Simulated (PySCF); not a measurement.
Isomers of C3H5Cl2NSi, mass 152.957 u with the commonest isotopes. Method used: CAM-B3LYP/def2-SVPD in PySCF (dipole) on a GFN2-xTB geometry, gas phase. One conformer each, none proved a minimum here; rigid rotors.

Question: Order these by dipole moment, largest first.
A. `[N:1]#[C:2][SiH2:3][CH2:4][CH:5]([Cl:6])[Cl:7]` with C2–Si3–C4–C5 43°, Si3–C4–C5–Cl6 54°
B. `[N:1]#[C:2][CH2:3][Si@@H:4]([Cl:5])[CH2:6][Cl:7]` with C2–C3–Si4–Cl5 -178°, C3–Si4–C6–Cl7 -55°
C. `[N:1]#[C:2][CH2:3][SiH2:4][CH:5]([Cl:6])[Cl:7]` with C2–C3–Si4–C5 -57°, C3–Si4–C5–Cl6 178°

Answer: A (3.73 D), C (3.54 D), B (2.92 D).

Question: Order these by rotational constant B, largest first.
A. `[N:1]#[C:2][CH2:3][SiH2:4][CH:5]([Cl:6])[Cl:7]` with C2–C3–Si4–C5 -57°, C3–Si4–C5–Cl6 178°
B. `[N:1]#[C:2][CH2:3][Si@@H:4]([Cl:5])[CH2:6][Cl:7]` with C2–C3–Si4–Cl5 -178°, C3–Si4–C6–Cl7 -55°
C. `[N:1]#[C:2][SiH2:3][CH2:4][CH:5]([Cl:6])[Cl:7]` with C2–Si3–C4–C5 43°, Si3–C4–C5–Cl6 54°

Answer: B (1115 MHz), A (858.5 MHz), C (822.6 MHz).

Question: Order these by out-of-plane moment Σ m c² = (Ia + Ib − Ic)/2, largest first.
A. `[N:1]#[C:2][CH2:3][Si@@H:4]([Cl:5])[CH2:6][Cl:7]` with C2–C3–Si4–Cl5 -178°, C3–Si4–C6–Cl7 -55°
B. `[N:1]#[C:2][CH2:3][SiH2:4][CH:5]([Cl:6])[Cl:7]` with C2–C3–Si4–C5 -57°, C3–Si4–C5–Cl6 178°
C. `[N:1]#[C:2][SiH2:3][CH2:4][CH:5]([Cl:6])[Cl:7]` with C2–Si3–C4–C5 43°, Si3–C4–C5–Cl6 54°

Answer: C (98.69 u·Å²), B (87.57 u·Å²), A (50.78 u·Å²).

| SMILES | point group | Ia (u·Å²) | Ib (u·Å²) | Ic (u·Å²) | κ | μa (D) | μb (D) | μc (D) |
| --- | --- | --- | --- | --- | --- | --- | --- | --- |
| N#CC[Si@@H](Cl)CCl | C1 | 317.75 | 453.33 | 669.52 | -0.14 | 2.58 | 1.29 | 0.47 |
| N#CC[SiH2]C(Cl)Cl | C1 | 240.07 | 588.68 | 653.60 | -0.87 | 0.02 | 0.94 | 3.41 |
| N#C[SiH2]CC(Cl)Cl | C1 | 226.68 | 614.35 | 643.65 | -0.95 | 0.14 | 2.81 | 2.46 |

Timing: 3 timed runs behind this (TDDFT CAM-B3LYP/def2-SVPD; inputs of 12 atoms) needed 79 to 88 s of wall time each, on one thread of Arm Neoverse N1. The hosts were shared, so the times are rough.
